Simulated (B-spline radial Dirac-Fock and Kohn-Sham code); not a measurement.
**How the binding energies of Md⁺ add up**

System: the Md⁺ ion, [Rn] 5f11 6d2 7s1 (not the ground configuration); nuclear rms radius 5.8921 fm (A = 258).

Level of theory: multi-electron Dirac-Fock with separately optimised hole states, Breit and Lamb-shift corrections added in first order; a B-spline atomic structure program. The model has no electron correlation. Energies are counted from the vacuum level. Subshells whose hole state is unreliable or did not converge are left out.

All terms are in eV, carry their sign (relaxation lowers the binding energy) and add up to the binding energy; ⟨r⟩ is the mean radius of the orbital in the initial state.

| subshell | −ε (Koopmans) | relaxation | Gaunt | retardation | self-energy | vacuum polarisation | binding energy | ⟨r⟩ (bohr) |
| --- | --- | --- | --- | --- | --- | --- | --- | --- |
| 1s | 146690.4 | -116.80 | -741.22 | 72.28 | -505.11 | 146.17 | 145545.7 | 0.012 |
| 2s | 28643.4 | -70.79 | -95.17 | 7.71 | -88.47 | 25.16 | 28421.9 | 0.049 |
| 2p1/2 | 27693.3 | -77.42 | -158.89 | 13.73 | -12.39 | 4.20 | 27462.5 | 0.039 |
| 2p3/2 | 21529.3 | -69.12 | -94.94 | 23.92 | -8.26 | -0.70 | 21380.2 | 0.050 |
| 3s | 7546.6 | -41.78 | -19.74 | 1.69 | -20.79 | 5.99 | 7472.0 | 0.127 |
| 3p1/2 | 7110.7 | -43.67 | -32.46 | 2.21 | -3.49 | 1.11 | 7034.4 | 0.119 |
| 3p3/2 | 5643.5 | -39.08 | -18.83 | 5.01 | -2.30 | -0.22 | 5588.1 | 0.139 |
| 3d3/2 | 4972.1 | -43.20 | -14.35 | 1.47 | 1.18 | -0.25 | 4917.0 | 0.120 |
| 3d5/2 | 4694.4 | -41.78 | -10.16 | 1.60 | 0.51 | -0.23 | 4644.3 | 0.126 |
| 4s | 2085.5 | -21.52 | -4.82 | 0.42 | -5.73 | 1.66 | 2055.5 | 0.274 |
| 4p1/2 | 1881.6 | -21.81 | -8.00 | 0.51 | -0.86 | 0.30 | 1851.7 | 0.271 |
| 4p3/2 | 1477.0 | -19.38 | -4.16 | 1.25 | -0.55 | -0.08 | 1454.0 | 0.309 |
| 4d3/2 | 1157.2 | -19.88 | -2.55 | 0.22 | 0.36 | -0.08 | 1135.2 | 0.303 |
| 4d5/2 | 1085.4 | -19.20 | -1.51 | 0.26 | 0.19 | -0.07 | 1065.0 | 0.314 |
| 5s | 512.6 | -10.17 | -1.15 | 0.09 | -1.53 | 0.45 | 500.3 | 0.560 |
| 5p1/2 | 425.9 | -9.82 | -1.87 | 0.10 | -0.19 | 0.07 | 414.2 | 0.577 |
| 5p3/2 | 321.0 | -8.35 | -0.85 | 0.30 | -0.11 | -0.03 | 311.9 | 0.655 |
| 5d3/2 | 191.7 | -7.50 | -0.35 | 0.02 | 0.11 | -0.02 | 184.0 | 0.715 |
| 5d5/2 | 175.7 | -7.08 | -0.13 | 0.03 | 0.07 | -0.02 | 168.6 | 0.742 |
| 5f | 30.80 | -4.74 | 0.17 | -0.03 | 0.06 | -0.01 | 26.25 | 1.015 |
| 6p1/2 | 60.52 | -2.57 | -0.30 | 0.01 | -0.03 | 0.01 | 57.64 | 1.343 |
| 6p3/2 | 41.67 | -1.78 | -0.10 | 0.04 | 0.00 | -0.01 | 39.82 | 1.597 |
| 6d | 12.29 | -0.56 | 0.01 | 0.00 | 0.02 | 0.00 | 11.74 | 2.596 |
| 7s | 13.46 | -0.21 | -0.02 | 0.00 | -0.04 | 0.01 | 13.20 | 3.344 |

For the deepest level, K (1s), the Breit terms make up -0.460 % of the binding energy, QED -0.247 % and orbital relaxation -0.080 %.

Spin-orbit splittings: 2p 6082.3 eV, 3p 1446.3 eV, 3d 272.7 eV, 4p 397.7 eV, 4d 70.22 eV, 5p 102.3 eV, 5d 15.40 eV.

Values without a named source are computed, but for edge energies of neutral atoms, which are taken from tables.
